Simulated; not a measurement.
Reactions of `[F][Sc]([F])[O][SiH3]`.

Isolated molecules relaxed with PBE0-D4/def2-TZVP; ΔE leaves out vibrations. CBS: MP2 limit from def2 TZ/QZ plus the TZ coupled-cluster correction, frozen cores. This one scheme is used for every species. For Sc outer-core shells are correlated without core-valence functions, which leaves a few kJ/mol of doubt a bond. Scalar relativity is left out up to krypton. Each species was taken in one conformer, which may not be the lowest.

```tsv
reaction	CCSD(T)/CBS(def2) (kcal/mol)
`[F][Sc]([F])[O][SiH3]` + HCl → `[F][Sc]([F])[Cl]` + silanol	-2.8
`[F][Sc]([F])[O][SiH3]` + `NC(=O)S` → `O=C(S)N[SiH3]` + `[OH][Sc]([F])[F]`	13.5
`[F][Sc]([F])[O][SiH3]` + `CN[SiH3]` → `CN([SiH3])[SiH3]` + `[OH][Sc]([F])[F]`	13.5
`[F][Sc]([F])[O][SiH3]` + H–F → `[F][Sc]([F])[F]` + silanol	?
`[F][Sc]([F])[O][SiH3]` + `O[CH2][ZnH]` → `[SiH3]O[CH2][ZnH]` + `[OH][Sc]([F])[F]`	3.6
```

Task: Fill in the missing values. (An estimate is asked.)

Result: The calculation gave: `[F][Sc]([F])[O][SiH3]` + H–F → `[F][Sc]([F])[F]` + silanol: -3.6 kcal/mol.

Largest T1 diagnostic: 0.017, for `[F][Sc]([F])[F]`.

Wall-clock times of runs on species here (2 to 13 atoms): PBE0-D4/def2-TZVP relaxation (13 runs), 0.65 to 33 s each; PBE0-D4/def2-TZVP vibrational analysis (12 runs), 1.2 s to 2.8 min each. They ran on 2 to 4 threads of various Arm Neoverse and Intel Xeon processors (where recorded). Some hosts were shared, and the program was a development build.
